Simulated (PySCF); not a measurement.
Two species compared at the same levels of theory.

First species: C₆H₈FP.
Cartesian coordinates in Å at the GFN2-xTB level; atoms count from 1:
```
atom  x, y, z in Å
C1     2.6776    0.1613    0.1267
C2     1.6377   -0.3268   -0.5408
C3     0.2529   -0.1693   -0.1528
C4    -0.7778   -0.7251   -0.7977
F5    -0.6379   -1.5051   -1.8889
C6    -2.1629   -0.5260   -0.2807
P7    -2.0078    0.8992    0.9160
C8    -0.1653    0.6152    1.0615
H9     2.5655    0.7252    1.0370
H10    3.6853    0.0065   -0.2168
H11    1.7922   -0.8956   -1.4485
H12   -2.5164   -1.4233    0.2406
H13   -2.8777   -0.3067   -1.0769
H14   -1.8728    1.8571   -0.1029
H15    0.3490    1.5746    1.1396
H16    0.0509    0.0478    1.9731
```

Second species: C₆H₈FP.
SMILES: `Cc1cc(C)c(F)[pH]1`

Levels: B3LYP/def2-SVPD for HOMO energy, LUMO energy, HOMO–LUMO gap and static isotropic polarisability; TDDFT B3LYP/def2-SVPD for lowest singlet excitation; TDA B3LYP/def2-SVPD for lowest triplet excitation (Tamm–Dancoff). Geometries: GFN2-xTB. Each species is one conformer at its optimised geometry, gas phase, non-relativistic unless stated. Electronic properties by PySCF.

(1) Which has the higher static isotropic polarisability?

(2) Which of the two has the higher HOMO–LUMO gap, and by how much?

(3) Which has the higher T1 energy?

(4) Which of the two has the higher HOMO energy, and by how much?

(5) Which of the two has the higher LUMO energy, and by how much?

(6) Which has the higher S1 energy?

## Answers

(1) The first: 98.9 au against 95.1 au, a difference of 3.8 au.

(2) The first: 5.27 eV against 4.90 eV, a difference of 0.37 eV.

(3) The first: 3.15 eV against 2.87 eV, a difference of 0.28 eV.

(4) The second: -6.07 eV against -6.36 eV, a difference of 0.29 eV.

(5) The first: -1.09 eV against -1.17 eV, a difference of 0.08 eV.

(6) The first: 5.05 eV against 4.31 eV, a difference of 0.74 eV.

On the first: The vertical singlet–triplet gap S1 − T1 is 1.90 eV (TDDFT singlet less Tamm–Dancoff triplet; S1: HOMO→LUMO, weight 0.56, beside HOMO−1→LUMO, weight 0.40; T1: HOMO→LUMO, weight 0.94). S1 lies 0.22 eV below the HOMO–LUMO gap; its leading configuration is HOMO→LUMO, weight 0.56, beside HOMO−1→LUMO, weight 0.40.

On the second: The 8 singlets span 4.31 to 6.48 eV, and their oscillator strengths add up to 0.18. The principal polarisabilities are 66.3, 101.6 and 117.3 au; their mean is the isotropic value.

Run times: of two timed runs behind this (TDDFT B3LYP/def2-SVPD; inputs of 16 atoms), the shorter took 1.8 min of wall time and the longer 2 min, on one thread (processor not recorded).
